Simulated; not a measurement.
Reactions of C₄H₈Si (`C#C[SiH2]CC`).

Program: an electronic-structure code. Geometries: PBE0-D4/def2-TZVP. ΔE: electronic, gas phase. CCSD(T)/CBS is the MP2 limit (def2-TZVPP, def2-QZVPP) plus CCSD(T) − MP2 in def2-TZVPP, frozen cores. This one scheme is used for every species. Functionals use def2-TZVPP. For As outer-core shells are correlated without core-valence functions, which leaves a few kJ/mol of doubt a bond. Scalar relativity is left out up to krypton. One conformer a species, not always the lowest.

| reaction | CCSD(T)/CBS(def2) (kcal/mol) |
| --- | --- |
| `C#C[SiH2]CC` + `CC(O)O` → `C#COC(C)O` + `CC[SiH3]` | 32.8 |
| `C#C[SiH2]CC` + `N[AsH][SiH3]` → `C#CN[AsH][SiH3]` + `CC[SiH3]` | ? |
| `C#C[SiH2]CC` + `OCF` → `CCOCF` + `C#C[SiH3]` | 15.5 |
| `C#C[SiH2]CC` + `C=C=CN` → `C#C[SiH2]N` + `C=C=CCC` | -21.0 |
| `C#C[SiH2]CC` + H₂O → `CC[SiH2]O` + `C#C` | ? |
| `C#C[SiH2]CC` + PH₃ → `CC[SiH2]P` + `C#C` | 4.6 |
| `C#C[SiH2]CC` + H–F → `CC[SiH2]F` + `C#C` | -22.3 |
| `C#C[SiH2]CC` + H₂O → `C#C[SiH2]CO` + CH₄ | ? |
| `C#C[SiH2]CC` + `CBF` → `C#C[SiH2]B(C)F` + `CC` | 5.0 |
| `C#C[SiH2]CC` + CH₃OH → `C#C[SiH2]CO` + `CC` | 2.1 |

(1) Fill in the missing values. (An estimate is asked.)

Largest T1 diagnostic: 0.013, for `C#C[SiH2]B(C)F`.

Results:

(1) Computed: `C#C[SiH2]CC` + `N[AsH][SiH3]` → `C#CN[AsH][SiH3]` + `CC[SiH3]`: +23.4 kcal/mol; `C#C[SiH2]CC` + H₂O → `CC[SiH2]O` + `C#C`: -11.1 kcal/mol; `C#C[SiH2]CC` + H₂O → `C#C[SiH2]CO` + CH₄: +14.5 kcal/mol.

Wall times of runs on species here (2 to 13 atoms): PBE0-D4/def2-TZVPP single point (25 runs), 0.15 to 6 s each on 2 to 4 threads; PBE0-D4/def2-TZVP vibrational analysis (23 runs), 0.8 s to 6.3 min each on 2 to 4 threads, plus one NVIDIA H100 GPU for one of the runs. They ran on various AMD EPYC, Arm Neoverse and Intel Xeon processors (where recorded). Some hosts and some GPUs were shared, so the times are rough. The program was a development build.
